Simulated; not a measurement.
Results of a calculation; reference values are marked as such.
All-electron atom: Ds in [Rn] 5f14 6d9 7s1 (a chosen configuration; the ground configuration is not known). Code: a radial shooting solver on a logarithmic mesh with Libxc functionals. Model: Dirac Kohn-Sham, PBE, spin-unpolarised, spherical densities, finite nucleus; open shells fill j = l - 1/2 first; Fermi nuclear charge, rms radius 6.05 fm (estimated from 0.836 A^(1/3) + 0.57 fm). Some entries of the table are withheld. Estimate them.

| orbital | occ. | eigenvalue (eV) | <r> (bohr) |
|---|---|---|---|
| 1s1/2 | 2 | -182191.0 | 0.01017 |
| 2s1/2 | 2 | -36678.80 | 0.04172 |
| 2p1/2 | 2 | -35721.31 | (1) |
| 2p3/2 | 4 | -25936.93 | (2) |
| 3s1/2 | 2 | (3) | 0.1103 |
| 3p1/2 | 2 | -9297.675 | 0.1021 |
| 3p3/2 | 4 | -6942.687 | 0.1253 |
| 3d3/2 | 4 | -6200.923 | 0.1069 |
| 3d5/2 | 6 | -5789.077 | 0.1133 |
| 4s1/2 | 2 | -2752.785 | 0.2368 |
| 4p1/2 | 2 | -2523.446 | 0.2324 |
| 4p3/2 | 4 | -1857.796 | 0.2750 |
| 4d3/2 | 4 | -1499.223 | 0.2666 |
| 4d5/2 | 6 | -1389.574 | 0.2781 |
| 4f5/2 | 6 | -918.4241 | 0.2577 |
| 4f7/2 | 8 | -886.4244 | 0.2630 |
| 5s1/2 | 2 | -693.9827 | 0.4707 |
| 5p1/2 | 2 | -592.5775 | 0.4791 |
| 5p3/2 | 4 | -405.2723 | 0.5640 |
| 5d3/2 | 4 | -257.1617 | 0.5996 |
| 5d5/2 | 6 | -230.3537 | 0.6257 |
| 6s1/2 | 2 | -116.8651 | 0.9785 |
| 6p1/2 | 2 | -81.6396 | 1.052 |
| 5f5/2 | 6 | -57.7337 | 0.7449 |
| 5f7/2 | 8 | -52.3783 | 0.7636 |
| 6p3/2 | 4 | -45.1879 | 1.299 |
| 7s1/2 | 1 | -7.9831 | 2.660 |
| 6d3/2 | 4 | -7.2085 | 1.841 |
| 6d5/2 | 5 | -4.8124 | 2.036 |

Answer. 
(1) 2p1/2 <r> (bohr): 0.03253
(2) 2p3/2 <r> (bohr): 0.04556
(3) 3s1/2 eigenvalue (eV): -9767.789

Timing: the run behind this needed 0.23 s of wall time on one thread (processor not recorded).
